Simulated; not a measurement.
Mg2+, 10 electrons, occupied as [He] 2s1.75 2p6 3s0.25 (fractional occupations, a model configuration).

Method: scalar-relativistic Kohn-Sham, BLYP, spin-unpolarised, spherical densities, finite nucleus; Fermi nuclear charge, rms radius 3.057 fm; computed with a radial shooting solver on a logarithmic mesh with Libxc functionals.

Energy parts (hartree):
total: -198.81415
kinetic: 199.08290
electron-nucleus: -468.33802
Hartree: 86.33969
exchange-correlation: -15.89873

Orbitals (lengths in bohr, moments of r in powers of bohr):
[
 {"orbital": "1s", "occ.": "2", "eigenvalue (hartree)": "-47.28449", "<1/r>": "11.63"},
 {"orbital": "2s", "occ.": "1.75", "eigenvalue (hartree)": "-3.81062", "<1/r>": "2.120"},
 {"orbital": "2p", "occ.": "6", "eigenvalue (hartree)": "-2.59619", "<1/r>": "1.986"},
 {"orbital": "3s", "occ.": "0.25", "eigenvalue (hartree)": "-0.73869", "<1/r>": "0.5552"},
 {"orbital": "3p", "occ.": "0", "eigenvalue (hartree)": "-0.53852", "<1/r>": "0.4692"}
]

The highest occupied level is 3s at -20.101 eV. The electron density at the nucleus is 1154 e/bohr^3 (large components only). The density falls to 0.001 e/bohr^3 at r = 2.78 bohr. Summed over all electrons, <r^2> = 6.249 bohr^2, which gives a Langevin (diamagnetic) susceptibility term of -4.95 x 10^-6 cm^3/mol.

Cost: the run behind this took 0.11 s of wall time on one thread of Arm Neoverse N1. The host was shared with other jobs, which can slow a run.
